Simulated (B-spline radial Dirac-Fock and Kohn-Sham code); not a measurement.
**Electron momentum distribution of Bh⁷⁺: Compton profiles**

System: Bh⁷⁺, 1s2 2s2 2p6 3s2 3p6 3d10 4s2 4p6 4d10 4f14 5s2 5p6 5d10 5f14 6s2 6p6 (predicted ground configuration).

Level of theory: the impulse approximation on Dirac-Fock densities; a radial atomic solver. pz is in atomic units of momentum; subshell profiles are per electron, for a selection of subshells; open shells are spread over both j values by their weights.

| pz | J total | J 2p1/2 | J 3d5/2 | J 5p3/2 | J 6p3/2 |
| --- | --- | --- | --- | --- | --- |
| 0 | 8.217 | 0.00977 | 0.0210 | 0.129 | 0.297 |
| 0.2 | 8.191 | 0.00977 | 0.0210 | 0.129 | 0.297 |
| 0.3 | 8.157 | 0.00977 | 0.0210 | 0.129 | 0.296 |
| 0.4 | 8.107 | 0.00977 | 0.0210 | 0.129 | 0.294 |
| 0.5 | 8.040 | 0.00977 | 0.0210 | 0.129 | 0.291 |
| 0.6 | 7.956 | 0.00977 | 0.0210 | 0.129 | 0.285 |
| 0.8 | 7.730 | 0.00977 | 0.0210 | 0.129 | 0.266 |
| 1 | 7.440 | 0.00977 | 0.0210 | 0.128 | 0.236 |
| 1.2 | 7.107 | 0.00977 | 0.0210 | 0.126 | 0.197 |
| 1.4 | 6.760 | 0.00977 | 0.0210 | 0.123 | 0.155 |
| 1.6 | 6.425 | 0.00977 | 0.0210 | 0.120 | 0.115 |
| 1.8 | 6.121 | 0.00977 | 0.0210 | 0.115 | 0.0814 |
| 2 | 5.852 | 0.00977 | 0.0210 | 0.110 | 0.0559 |
| 2.5 | 5.302 | 0.00977 | 0.0210 | 0.0920 | 0.0244 |
| 3 | 4.812 | 0.00977 | 0.0210 | 0.0717 | 0.0189 |
| 4 | 3.782 | 0.00977 | 0.0209 | 0.0359 | 0.0163 |
| 5 | 2.883 | 0.00976 | 0.0209 | 0.0169 | 0.00816 |
| 7 | 1.915 | 0.00975 | 0.0208 | 0.0111 | 0.00216 |
| 10 | 1.290 | 0.00971 | 0.0202 | 0.00628 | 0.00151 |
| 15 | 0.6851 | 0.00952 | 0.0173 | 0.00130 | 0.000255 |
| 20 | 0.3997 | 0.00910 | 0.0125 | 0.00107 | 0.000212 |
| 30 | 0.1662 | 0.00762 | 0.00468 | 0.000161 | 3.24e-05 |
| 40 | 0.08263 | 0.00574 | 0.00145 | 9.17e-05 | 1.74e-05 |
| 60 | 0.02810 | 0.00272 | 0.000147 | 5.02e-05 | 9.67e-06 |
| 100 | 0.007235 | 0.000576 | 3.69e-06 | 5.46e-06 | 1.05e-06 |

J(0) = 8.217. The 6p3/2 subshell gives the largest part, 14 %.

Mean momentum ⟨p⟩ by subshell (a.u.): 1s1/2 155, 2s1/2 54.8, 2p1/2 70.1, 2p3/2 49.5, 3s1/2 26.1, 3p1/2 30.9, 3p3/2 24.8, 3d3/2 29.8, 3d5/2 28.3, 4s1/2 14.0, 4p1/2 15.8, 4p3/2 13.4, 4d3/2 15.2, 4d5/2 14.5, 4f5/2 16.2, 4f7/2 15.9, 5s1/2 7.44, 5p1/2 8.06, 5p3/2 6.87, 5d3/2 7.17, 5d5/2 6.86, 5f5/2 6.35, 5f7/2 6.19, 6s1/2 3.40, 6p1/2 3.55, 6p3/2 2.92.

Values without a named source are computed, but for edge energies of neutral atoms, which are taken from tables.
